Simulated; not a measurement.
Start from `CC(F)(F)[SiH2]F` and change one atom or group to get `C[C](F)(F)[GeH3]`.

PBE0-D4/def2-TZVP geometries, multiplicity 1. Each molecule was computed in one conformer, which needn't be the lowest.

Scalar relativity is left out up to krypton.

| property | `CC(F)(F)[SiH2]F` |
| --- | --- |
| HOMO–LUMO gap (B3LYP/def2-TZVPP) / eV | 8.10 |
| size of the dipole moment (B3LYP/def2-TZVPP) / D | 1.58 |
| size of the dipole moment (PBE/def2-TZVPP) / D | 1.46 |
| LUMO energy (B3LYP/def2-TZVPP) / eV | -0.40 |
| HOMO energy (PBE/def2-TZVPP) / eV | -7.13 |
| HOMO–LUMO gap (PBE/def2-TZVPP) / eV | 6.07 |

**Question.** Give the same properties after the change, and the shifts. (Estimate.)

**Answer.** The program gave:
```csv
property,`C[C](F)(F)[GeH3]`,shift
HOMO–LUMO gap (B3LYP/def2-TZVPP) / eV,8.48,0.38
size of the dipole moment (B3LYP/def2-TZVPP) / D,2.02,0.44
size of the dipole moment (PBE/def2-TZVPP) / D,1.84,0.38
LUMO energy (B3LYP/def2-TZVPP) / eV,0.33,0.73
HOMO energy (PBE/def2-TZVPP) / eV,-6.90,0.23
HOMO–LUMO gap (PBE/def2-TZVPP) / eV,6.71,0.64
```

With PBE0 the HOMO rises by 0.34 eV and the LUMO rises by 0.77 eV, so the gap widens by about 0.43 eV. PBE moves the HOMO by 0.23 eV and ωB97M-V by 0.40 eV. Dipoles are sizes alone; their direction can turn.

B3LYP here is the variant with VWN-RPA as its local correlation; programs differ in this.

Positive LUMOs are unbound, so they and the gaps depend on the basis.

Wall-clock times of runs on species here (11 atoms): PBE0-D4/def2-TZVPP single point (2 runs), 3.5 to 3.6 s each; wB97M-V/def2-TZVPP single point (2 runs), 13 s each; PBE0-D4/def2-TZVP relaxation (2 runs), 27 to 30 s each. They ran on 4 threads of Arm Neoverse V1 or Arm Neoverse V2. The hosts were shared, so the times are rough. The program was a development build.
